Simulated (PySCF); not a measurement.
## Shifts of the heteroatoms

Molfile (atoms numbered from 1):
```
CH8Cl2Si4
     RDKit          3D

 15 15  0  0  0  0  0  0  0  0999 V2000
    2.0712   -0.6632    1.0210 C   0  0  0  0  0  0  0  0  0  0  0  0
    1.0592   -0.2369   -0.5375 Si  0  0  1  0  0  4  0  0  0  0  0  0
   -1.0182   -1.4063   -0.5112 Si  0  0  2  0  0  4  0  0  0  0  0  0
   -1.5763   -2.0482   -2.3806 Cl  0  0  0  0  0  0  0  0  0  0  0  0
   -2.1596    0.5780    0.1134 Si  0  0  0  0  0  4  0  0  0  0  0  0
   -0.1458    1.7927   -0.2029 Si  0  0  2  0  0  4  0  0  0  0  0  0
   -0.2106    2.9567   -1.8941 Cl  0  0  0  0  0  0  0  0  0  0  0  0
    1.4508   -0.5956    1.9099 H   0  0  0  0  0  0  0  0  0  0  0  0
    2.4717   -1.6712    0.9779 H   0  0  0  0  0  0  0  0  0  0  0  0
    2.9089    0.0139    1.1551 H   0  0  0  0  0  0  0  0  0  0  0  0
    2.0015   -0.3834   -1.6631 H   0  0  0  0  0  0  0  0  0  0  0  0
   -1.1764   -2.6281    0.2895 H   0  0  0  0  0  0  0  0  0  0  0  0
   -3.3633    0.9745   -0.6259 H   0  0  0  0  0  0  0  0  0  0  0  0
   -2.6085    0.5655    1.5134 H   0  0  0  0  0  0  0  0  0  0  0  0
    0.2910    2.7597    0.8132 H   0  0  0  0  0  0  0  0  0  0  0  0
  1  2  1  0
  2  3  1  0
  3  4  1  0
  3  5  1  0
  5  6  1  0
  6  7  1  0
  6  2  1  0
  1  8  1  0
  1  9  1  0
  1 10  1  0
  2 11  1  6
  3 12  1  1
  5 13  1  0
  5 14  1  0
  6 15  1  1
M  END
```

No solvent, fast rotation and ring inversion assumed for equivalent nuclei, non-relativistic, single conformer. σ from GIAO-PBE0/pcSseg-1; GFN2-xTB geometry; PySCF 2.14.

Q: Where does 29Si resonate?

A: 
```tsv
atoms	environment	σ (ppm)	δ (ppm)
Si3/Si6	silicon bonded to Cl, 2 Si, H, in a 4-membered ring	342.1	-1.2
Si2	silicon bonded to C, 2 Si, H, in a 4-membered ring	373.3	-26.9
Si5	silicon bonded to 2 Si, 2 H, in a 4-membered ring	427.5	-71.5
```

Shieldings were converted by a linear fit to measured shifts: 29Si (scatter 8.9 ppm rms, 25.8 ppm with the 6 outliers that the fit left out vs TMS, solution or neat liquid). Occasional misses reach two or three times the rms, and more in compound classes unlike the fitted ones.

On a 500 MHz spectrometer 29Si resonates near 99.3 MHz, so 1 ppm is 99.3 Hz.

The PBE0/pcSseg-1 NMR shielding run behind this (15 atoms in its input) needed 40 s of wall time on one thread of Arm Neoverse V2, with a peak memory of 0.91 GiB. The host was shared with other jobs.
